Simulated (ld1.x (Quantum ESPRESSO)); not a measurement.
# Logarithmic derivatives: Os (Z = 76), ultrasoft

```json
{
  "Element": "osmium",
  "Generator": "ld1.x (Quantum ESPRESSO) 7.5",
  "Type": "ultrasoft",
  "Functional": "PBEsol",
  "Relativity": "scalar-relativistic",
  "Frozen core": "[Xe] 4f14",
  "Valence charge": "8",
  "Reference configuration": "5d6 6s2 6p0",
  "Partial waves": "6s (bound): rcut 2.30, rcutus 2.90 bohr; 6s channel at -0.15 Ry: rcut 2.30, rcutus 2.90 bohr; 6p (bound, empty): rcut 2.55, rcutus 3.10 bohr; 6p channel at 0.26 Ry: rcut 2.55, rcutus 3.10 bohr; 5d (bound): rcut 1.90, rcutus 2.45 bohr; 5d channel at 2.95 Ry: rcut 1.90, rcutus 2.45 bohr",
  "Local potential": "all-electron potential smoothed inside 2.55 bohr (lloc = -1)",
  "Core correction": "none",
  "Augmentation charge": "PSQ, radius 2.05 bohr"
}
```

The phase is arctan(r·u′/u) with u = r·R(r), unwrapped; energies in Ry, scanned from -2 to 5 Ry. A pole is an energy at which the radial function vanishes at the test radius. The pseudo phase is shifted by a multiple of π to meet the all-electron one at the reference energy, and phase errors are pseudo minus all-electron; the curves can meet again beyond the range given. Levels narrower than the energy grid can be missing from the lists of poles.

| channel | radius (bohr) | reference energy (Ry) | poles, all-electron | poles, pseudo | unbroken range about the reference energy with phases within 0.05 rad | phase error 1 Ry above the reference energy (rad) |
| --- | --- | --- | --- | --- | --- | --- |
| s | 3.36 | -0.45 | 0.29 | 0.29, 2.08 | below 1.7 | -0.000 |
| p | 3.36 | -0.09 | 1.34 | 1.33, 3.66 | below 2.5 | -0.000 |
| d | 3.36 | -0.46 | -0.33, 3.23 | -0.33, 3.23 | the whole range | +0.006 |

Phases in the p channel:

| E (Ry) | all-electron | pseudo |
| --- | --- | --- |
| -2.00 | 1.337 | 1.337 |
| -1.76 | 1.318 | 1.317 |
| -1.52 | 1.293 | 1.292 |
| -1.28 | 1.259 | 1.259 |
| -1.04 | 1.212 | 1.212 |
| -0.80 | 1.140 | 1.139 |
| -0.56 | 1.014 | 1.014 |
| -0.32 | 0.753 | 0.753 |
| -0.08 | 0.115 | 0.115 |
| 0.16 | -0.758 | -0.758 |
| 0.40 | -1.180 | -1.180 |
| 0.64 | -1.363 | -1.364 |
| 0.88 | -1.463 | -1.463 |
| 1.12 | -1.527 | -1.528 |
| 1.36 | -1.575 | -1.576 |
| 1.60 | -1.614 | -1.617 |
| 1.84 | -1.649 | -1.655 |
| 2.08 | -1.685 | -1.697 |
| 2.32 | -1.723 | -1.749 |
| 2.56 | -1.770 | -1.832 |
| 2.80 | -1.833 | -2.026 |
| 3.04 | -1.928 | -3.097 |
| 3.28 | -2.098 | -4.413 |
| 3.52 | -2.474 | -4.645 |
| 3.76 | -3.290 | -4.749 |
| 4.00 | -3.988 | -4.830 |
| 4.24 | -4.284 | -4.923 |
| 4.48 | -4.424 | -5.068 |
| 4.72 | -4.504 | -5.391 |
| 4.96 | -4.556 | -6.306 |

Run time: the calculation behind this needed 2.6 s on one thread (processor not recorded).
